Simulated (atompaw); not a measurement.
Pseudopotential generation for Mo (Z = 42): PAW (atompaw), LDA (PW92), scalar-relativistic.

```json
{
  "Element": "Mo",
  "Generator": "atompaw 4.2.0.5",
  "Type": "PAW",
  "Functional": "LDA (PW92)",
  "Relativity": "scalar-relativistic",
  "Frozen core": "[Ar] 3d10",
  "Valence charge": "14",
  "Reference configuration": "4s2 4p6 4d5 5s1 5p0",
  "Partial waves": "4s (bound): rc 1.90 bohr; 5s (bound): rc 2.15 bohr; 4p (bound): rc 2.00 bohr; 5p (bound, empty): rc 2.15 bohr; 4d (bound): rc 2.10 bohr; 4d channel at 0.6 Ry: rc 2.10 bohr",
  "Local potential": "bessel scheme, radius 2.00 bohr",
  "Core correction": "smooth core density matched at 1.85 bohr",
  "Augmentation charge": "besselshape compensation charge, radius 1.60 bohr; PAW radius 2.15 bohr; waves and projectors: custom rrkj gramschmidtortho"
}
```

Calculated quality:

```
Cutoffs needed                                           : 25 Ry and 40 Ry (the cutoffs (Ry, on a coarse ladder) from which the occupation-weighted sum of valence levels, in a spherical-Bessel basis at the reference potential, stays within 10 and 1 mRy of its value at 400 Ry)
Ghost test                                               : no extra level below or beside the all-electron valence levels (s, p, d, f tested) (spherical-Bessel basis up to 400 Ry, 20 bohr box)
Lowest eigenvalue of the overlap operator                : 0.10 (p channel)
Overlap eigenvalues printed by atompaw (projector basis) : 0.0736, 0.134, 0.239, 5.25, 10, 15.4
Share of each valence orbital outside the PAW sphere     : 4s 1 %, 5s 89 %, 4p 4 %, 5p 97 %, 4d 35 %
```

Generation and tests took about 6 s on one core of a shared server CPU.
